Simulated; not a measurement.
A made-up structure of CHBOS, singlet:

```
5
angstrom
S -2.4140 -0.7341 0.1812
C -0.7299 -0.1978 0.0504
B 0.7592 0.5152 -0.1083
O 0.6565 -0.9807 0.1639
H 1.7282 1.3974 -0.2872
```

It is relaxed with PBE-D4/def2-SVP and then PBE0-D4/def2-TZVP. Atoms count as bonded within 1.22 times the sum of their covalent radii (H–H: 0.88 Å). The end point is not checked to be a true minimum.

(1) Does its bonding change? (Judge from chemistry; the calculation decides.)

## Answers

(1) By the calculation: No: no bond forms or breaks.

Where it ends: The first stage lowers the energy by 1.43 eV in 6 steps. It ends as CHBOS ([S][C]1[BH][O]1):
```xyz
5
angstrom
S -2.1554 -0.6552 0.1618
C -0.6516 -0.1766 0.0450
B 0.6781 0.4597 -0.0970
O 0.5862 -0.8759 0.1465
H 1.5427 1.2480 -0.2563
```

Labels in which every atom is bracketed show which atoms are joined, not bond orders.

For scale, one of the runs: PBE0-D4/def2-TZVP relaxation, 136 basis functions, launched by `dft run in.yaml --threads 2 --pin off --events-out ev --progress --plain --max-ram 4352MiB`. The run took about 20 s on 2 CPU threads of an Arm Neoverse V1 (shared host).
